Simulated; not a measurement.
Program: an electronic-structure code. Geometries: PBE0-D4/def2-TZVP. ΔE: electronic, gas phase. CCSD(T)/CBS is the MP2 limit (def2-TZVPP, def2-QZVPP) plus CCSD(T) − MP2 in def2-TZVPP, frozen cores. This one scheme is used for every species. DFT in def2-TZVPP. B3LYP here is the variant with VWN-RPA as its local correlation; programs differ in this. def2 core potentials past Kr. For Br, Ga, Sn outer-core shells are correlated without core-valence functions, which leaves a few kJ/mol of doubt a bond. Scalar relativity is left out up to krypton. Each species was taken in one conformer, which may not be the lowest.

Consider the cleavage of the Sn–Ga bond: `[F][Ga]([Br])[SnH3]` + `C#CN` → `C#C[NH][SnH3]` + `[F][GaH][Br]`.

**Question.** Is it downhill or uphill in electronic energy at CCSD(T)/CBS, and by how much? (Best estimate.)

**Answer.** The calculation gave: Uphill: ΔE = +61.9 kJ/mol.

**Question.** What do these levels give: r2SCAN-D4, B97M-V, B3LYP-D4, B2PLYP, revPBE, HF/def2-SVP? (Best estimate.)

**Answer.** Computed: r2SCAN-D4 63.7, B97M-V 50.6, B3LYP-D4 66.1, B2PLYP 62.3, revPBE 72.3, HF/def2-SVP 61.0 kJ/mol.

Largest T1 diagnostic among the species: 0.014.

Leaving LDA and LC-ωPBE aside and taking each functional with its dispersion term where it has one, the values, not all of them listed here, spread over 21.1 kJ/mol, from B97M-V to PBE-D4. From BLYP to BHLYP (50 % exact exchange), in def2-TZVPP and without D4, ΔE moves by −5.1 kJ/mol.

Wall times of runs on species here (4 to 9 atoms): PBE-D4/def2-TZVPP single point (4 runs), 0.6 to 3.4 s each on 2 to 4 threads; r2SCAN-D4/def2-TZVPP single point (4 runs), 0.95 to 7 s each on 2 to 4 threads; MP2/def2-QZVPP single point (3 runs), 19 to 23 s each on 2 to 4 threads; CCSD(T)/def2-QZVPP single point, 2.9 min on 2 threads. They ran on Arm Neoverse V1 or Arm Neoverse V2 (where recorded). Some hosts were shared with other jobs. The program was a development build.
